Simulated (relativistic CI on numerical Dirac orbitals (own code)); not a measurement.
## Cm59+: q coefficients and field-shift factors

Computed by Dirac-Coulomb-Breit CI, KLI orbitals optimised for each configuration, derivatives by finite differences, unscaled Slater integrals, QED left out (own radial code, finite nucleus).

Configuration list (outside the closed core [Ar] 3d10): 4s2 4p6 4d, 4s2 4p6 4f, 4s2 4p5 4d2, 4s2 4p5 4d 4f, 4s 4p6 4d2, 4s 4p6 4d 4f. Double excitations out of closed p, d and f shells are left out; levels of such configurations are missing from the list, as are those of other unlisted configurations, and high levels can miss mixing partners.

With x = (α/α₀)² − 1 an excitation energy changes as ω = ω₀ + qx; K = 2q/ω₀ is the relative enhancement. Terms are leading LS components, so labels can repeat. The field-shift factor is F = δν/δ⟨r²⟩ for the transition from the lowest level.

Lowest level 4s2 4p6 4d 2D_3/2.

```
               Level  ω₀ (cm⁻¹)  q (cm⁻¹)  F (GHz/fm²)
   4s2 4p6 4d 2D_5/2     607978    631400         59.3
 4s2 4p5 4d2 4D°_3/2    1905955    145100         77.1
 4s2 4p5 4d2 4D°_1/2    1927374    166200         81.4
 4s2 4p5 4d2 4F°_5/2    1950429    150800         76.4
 4s2 4p5 4d2 2G°_7/2    1963123    142700           72
 4s2 4p5 4d2 2P°_3/2    2067880    158100         79.2
 4s2 4p5 4d2 4D°_5/2    2477479    771700          134
 4s2 4p5 4d2 4G°_9/2    2512317    771600          128
 4s2 4p5 4d2 4F°_7/2    2523861    777400          132
 4s2 4p5 4d2 4D°_3/2    2549575    781200          137
 4s2 4p5 4d2 4P°_5/2    2554127    778100          135
4s2 4p5 4d2 2H°_11/2    2566229    772400          128
 4s2 4p5 4d2 2G°_7/2    2573889    771600          135
```

At this charge energies of transitions that change n are usually good to better than 1 %, and those within a shell (Δn = 0) to a few per cent.

Question: Which transition from the lowest level has the largest |K|?

Answer: 4s2 4p6 4d 2D_5/2 at 607978 cm⁻¹, K = 2.08.
